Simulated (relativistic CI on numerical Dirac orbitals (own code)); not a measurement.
## Energy levels of Fm⁸¹⁺

These numbers are calculated, not measured: Dirac-Coulomb-Breit CI, orbitals from a KLI potential per configuration, a model potential for QED, unscaled Slater integrals (own radial code, finite nucleus).

CI space (outside the closed core [Ne]): 3s2 3p6 3d, 3s2 3p5 3d2, 3s 3p6 3d2, 3s2 3p6 4s, 3s2 3p6 4p, 3s2 3p6 4d, 3s2 3p5 3d 4s, 3s2 3p6 4f, 3s2 3p5 3d 4p, 3s2 3p5 3d 4d, 3s2 3p5 3d 4f, 3s 3p6 3d 4s, 3s2 3p6 5s, 3s2 3p6 5p, 3s 3p6 3d 4p, 3p6 3d2 4p, 3s2 3p6 5d, 3s2 3p6 5f, 3s2 3p6 5g, 3s 3p6 3d 4d, 3p6 3d3, 3p5 3d4, 3p5 3d3 4s, 3p6 3d2 4s, 3p5 3d2 4s2, 3p6 3d2 4d, 3p5 3d3 4d, 3p5 3d2 4s 4d. Double excitations out of closed p, d and f shells are left out; levels of such configurations are missing from the list, as are those of other unlisted configurations, and high levels can miss mixing partners. These lack a partner that the ground configuration has and come out too high: 3s2 3p5 3d 4p, 3s2 3p5 3d 4f.

The lowest level is 3s2 3p6 3d 2D_3/2, with 100 % of that term; Hund's rules for 3s2 3p6 3d give 2D with J = 3/2, in agreement.

```csv
No.,Configuration,Term,J,E (eV),%,Landé g,jj configuration (%)
1,3s2 3p6 3d,2D,3/2,0.00,100,0.773,3d3/2 (100)
2,3s2 3p6 3d,2D,5/2,312.31,100,1.176,3d5/2 (100)
3,3p5 3d2(3F),4D°,3/2,379.46,33,0.917,3p3/2^3 3d3/2^2 (100)
4,3p5 3d2(3F),4D°,1/2,386.83,75,0.181,3p3/2^3 3d3/2^2 (99)
5,3p5 3d2(3F),4F°,5/2,389.74,31,0.980,3p3/2^3 3d3/2^2 (99)
6,3p5 3d2(3F),2G°,7/2,390.94,36,1.000,3p3/2^3 3d3/2^2 (100)
7,3p5 3d2(1S),2P°,3/2,429.36,37,1.295,3p3/2^3 3d3/2^2 (99)
8,3p5 3d2(3F),4D°,5/2,682.07,48,1.221,3p3/2^3 3d3/2 3d5/2 (100)
9,3p5 3d2(3F),4G°,9/2,686.59,69,1.148,3p3/2^3 3d3/2 3d5/2 (100)
10,3p5 3d2(3F),4F°,7/2,693.05,49,1.205,3p3/2^3 3d3/2 3d5/2 (100)
11,3p5 3d2(3F),4D°,3/2,700.12,49,1.084,3p3/2^3 3d3/2 3d5/2 (99)
12,3p5 3d2(1G),2H°,11/2,701.76,76,1.109,3p3/2^3 3d3/2 3d5/2 (100)
13,3p5 3d2(3P),4P°,5/2,701.91,40,1.207,3p3/2^3 3d3/2 3d5/2 (100)
14,3p5 3d2(3F),2G°,7/2,705.03,42,1.080,3p3/2^3 3d3/2 3d5/2 (100)
15,3p5 3d2(3P),2S°,1/2,716.53,36,1.599,3p3/2^3 3d3/2 3d5/2 (100)
16,3p5 3d2(1G),2F°,7/2,722.22,35,1.094,3p3/2^3 3d3/2 3d5/2 (100)
17,3p5 3d2(3P),4D°,5/2,725.14,50,1.241,3p3/2^3 3d3/2 3d5/2 (100)
18,3p5 3d2(1G),2G°,9/2,728.57,65,1.075,3p3/2^3 3d3/2 3d5/2 (100)
19,3p5 3d2(3P),4S°,3/2,731.42,39,1.454,3p3/2^3 3d3/2 3d5/2 (100)
20,3p5 3d2(3F),2D°,3/2,758.63,48,0.863,3p3/2^3 3d3/2 3d5/2 (99)
21,3p5 3d2(1G),2F°,5/2,766.07,81,0.876,3p3/2^3 3d3/2 3d5/2 (99)
22,3p5 3d2(3P),2P°,1/2,774.47,74,0.608,3p3/2^3 3d3/2 3d5/2 (98)
23,3p5 3d2(3F),4G°,11/2,997.02,76,1.205,3p3/2^3 3d5/2^2 (100)
24,3p5 3d2(1D),2D°,5/2,1010.70,53,1.191,3p3/2^3 3d5/2^2 (100)
25,3p5 3d2(3F),4F°,9/2,1013.16,52,1.190,3p3/2^3 3d5/2^2 (100)
26,3p5 3d2(1D),2F°,7/2,1019.26,51,1.220,3p3/2^3 3d5/2^2 (100)
27,3p5 3d2(1D),2P°,1/2,1030.81,60,1.078,3p3/2^3 3d5/2^2 (100)
28,3p5 3d2(3F),2F°,7/2,1051.10,47,1.166,3p3/2^3 3d5/2^2 (99)
29,3p5 3d2(1S),2P°,3/2,1065.82,51,1.258,3p3/2^3 3d5/2^2 (100)
30,3p5 3d2(3F),2D°,5/2,1080.85,58,1.152,3p3/2^3 3d5/2^2 (99)
```

Energies count from the lowest computed level; ° marks odd parity. Percentages are summed over parent terms; the parents shown are those of the largest component, closed shells are left out there. Filled j subshells are mostly left out of the jj labels.

The mean weight of the leading LS term, summed over parents, in these 30 levels is 55 %, and that of the leading jj configuration (from the same eigenvectors) 100 %, so jj coupling describes them better and the LS labels are nominal.

At this charge energies of transitions that change n are usually good to better than 1 %, and those within a shell (Δn = 0) to a few per cent.

LS names give the leading component of a level, which can be under half, so a name can repeat, a term be missing and a line seem to break the LS rules.

Time and hardware: the run behind this needed 2.3 s (wall time) on one thread of Intel Xeon 6975P-C (Granite Rapids). The host was shared with other jobs.
